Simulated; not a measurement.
One start relaxed at several levels (unnamed code in def2-TZVP; correlated levels with the program's default frozen cores; the program runs unrestricted): [BrSi]+, multiplicity 3.

```xyz
2

Si     0.0315    -0.0802    -1.0646
Br    -0.0315     0.0802     1.0646
```
Charge +1, spin multiplicity 3.

CCSD(T) started from a stationary point reached with PBE0/def2-TZVP. Bonds are judged by distance (1.2 times the sum of covalent radii, 1.32 for bridging hydrogen, 1.5 where pieces are held stiffly; atoms across a flat four-ring of two O, N, S or halogen bridges, and doubly bridged s-block atoms, are not joined).

The multiplicity alone is fixed; the levels may sit in different spatial states.

```
level         first stationary point  lowering from it (kcal/mol)  final structure  point group  Br–Si bonds (Å)  lowest mode (cm⁻¹)  rough cost (core-s, shared machine)
------------  ----------------------  ---------------------------  ---------------  -----------  ---------------  ------------------  -----------------------------------
PBE                          minimum                          0.0       same bonds          C∞v            2.164                 432                                   20
r2SCAN                       minimum                          0.0       same bonds          C∞v            2.134                 469                                   50
B3LYP (VWN5)                 minimum                          0.0       same bonds          C∞v            2.178                 400                                   30
PBE0                         minimum                          0.0       same bonds          C∞v            2.144                 448                                   30
CCSD(T)                      minimum                          0.0       same bonds          C∞v            2.159                 431       700 (from a pre-relaxed start)
```

PBE: At this level the state lies 78.4 kcal/mol above the end found at multiplicity 1.
PBE, r2SCAN, B3LYP (VWN5), PBE0: At the end point <S²> = 2.01.
r2SCAN: At this level the state lies 73.9 kcal/mol above the end found at multiplicity 1.
B3LYP (VWN5): At this level the state lies 80.8 kcal/mol above the end found at multiplicity 1.
PBE0: At this level the state lies 76.9 kcal/mol above the end found at multiplicity 1.
CCSD(T): At this level the state lies 81.3 kcal/mol above the end found at multiplicity 1.
CCSD(T): At the end point <S²> of the reference = 2.02.
